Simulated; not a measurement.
Reactions of CH9NO2Si2 (`C[SiH2]N[SiH](O)O`).

Isolated molecules relaxed with PBE0-D4/def2-TZVP; ΔE leaves out vibrations. CCSD(T)/CBS adds triple-zeta CCSD(T) − MP2 to the extrapolated MP2 energy (def2 sets, frozen cores). This one scheme is used for every species. DFT in def2-TZVPP. Elements past krypton have def2 core potentials. For Mg, Te outer-core shells are correlated without core-valence functions, which leaves a few kJ/mol of doubt a bond. One conformer a species, not always the lowest.

```tsv
reaction	r2SCAN-D4 (kJ/mol)	PBE0-D4 (kJ/mol)
`C[SiH2]N[SiH](O)O` + `O[SiH](F)C[SiH3]` → `O[SiH](O)C[SiH](O)F` + `C[SiH2]N[SiH3]`	-9	-9
`C[SiH2]N[SiH](O)O` + `[NH2][Mg][OH]` → `O[SiH2]N[SiH](O)O` + `[CH3][Mg][NH2]`	20	19
`C[SiH2]N[SiH](O)O` + `[CH3][Al]([F])[F]` → `C[SiH2][Al]([F])[F]` + `CN[SiH](O)O`	141	128
`C[SiH2]N[SiH](O)O` + `O[SiH](F)S` → `O[SiH](O)S[SiH](O)F` + `C[SiH2]N`	-3	-6
`C[SiH2]N[SiH](O)O` + `F[SiH3]` → `O[SiH2]O` + `C[SiH2]N[SiH2]F`	0	-1
`C[SiH2]N[SiH](O)O` + `NB(F)[SiH2]Cl` → `C[SiH2]B(N)F` + `O[SiH](O)N[SiH2]Cl`	-8	-7
`C[SiH2]N[SiH](O)O` + `BN[SiH](C)C` → `BN([SiH2]C)[SiH](C)C` + `N[SiH](O)O`	12	10
`C[SiH2]N[SiH](O)O` + H₂Te → `C[SiH2][TeH]` + `N[SiH](O)O`	-6	-11
`C[SiH2]N[SiH](O)O` + `CB[SiH2]O` → `CB[SiH2]C` + `O[SiH2]N[SiH](O)O`	-28	-27
`C[SiH2]N[SiH](O)O` + CH₃OH → `CO[SiH2]C` + `N[SiH](O)O`	-36	-31
```

(1) Give the CCSD(T)/CBS values in the same order. (Estimate.)

Largest T1 diagnostic: 0.013, for `C[SiH2][Al]([F])[F]`.

Answers

(1) The calculation gave: -6, 20, 144, 3, 0, -6, 9, -6, -26, -33 kJ/mol.

Wall-clock times of runs on species here (3 to 21 atoms): PBE0-D4/def2-TZVPP single point (28 runs), 0.25 to 13 s each on 2 to 4 threads, plus one NVIDIA H100 GPU for 6 of the runs; PBE0-D4/def2-TZVP vibrational analysis (17 runs), 1.5 s to 3.4 min each on 2 to 4 threads, plus one NVIDIA H100 GPU for one of the runs. They ran on various AMD EPYC, Arm Neoverse and Intel Xeon processors (where recorded). Some hosts and some GPUs were shared with other jobs. The program was a development build.
